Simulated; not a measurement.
Reactions of CH$_{7}$BO$_{2}$Si, SMILES `BOCO[SiH3]`.

Computed with an electronic-structure code on PBE0-D4/def2-TZVP structures; ΔE is electronic, products minus reactants. CCSD(T)/CBS is the MP2 limit (def2-TZVPP, def2-QZVPP) plus CCSD(T) − MP2 in def2-TZVPP, frozen cores. This one scheme is used for every species. def2 core potentials past Kr. For Cd, Ge outer-core shells are correlated without core-valence functions, which leaves a few kJ/mol of doubt a bond. Scalar relativity is left out up to krypton. One conformer a species, not always the lowest.

Problem. Order these by ΔE at CCSD(T)/CBS, lowest first. (Best estimate.)
A. `BOCO[SiH3]` + `C[NH][GeH3]` → `C[NH][GeH2][SiH3]` + `BOCO`
B. `BOCO[SiH3]` + NH₃ → `NCO[SiH3]` + `BO`
C. `BOCO[SiH3]` + `[NH2][Al]([NH2])[F]` → `[NH2][Al]([F])[NH][SiH3]` + `BOCO`
D. `BOCO[SiH3]` + `OB[SiH2][AlH2]` → `BOB[SiH2][AlH2]` + `OCO[SiH3]`
E. `BOCO[SiH3]` + `[OH][Cd][Cl]` → `[SiH3][O][Cd][Cl]` + `BOCO`

Solution. E (-22.4 kJ/mol), B (-8.3 kJ/mol), C (+25.5 kJ/mol), D (+34.5 kJ/mol), A (+67.9 kJ/mol).

Largest T1 diagnostic: 0.017, for `BOB[SiH2][AlH2]`.

Wall-clock times of runs on species here: PBE0-D4/def2-TZVP vibrational analysis (12 runs), 7.5 s to 3.2 min each. They ran on 2 to 4 threads of various AMD EPYC, Arm Neoverse and Intel Xeon processors (where recorded). Some shared hosts; development build.
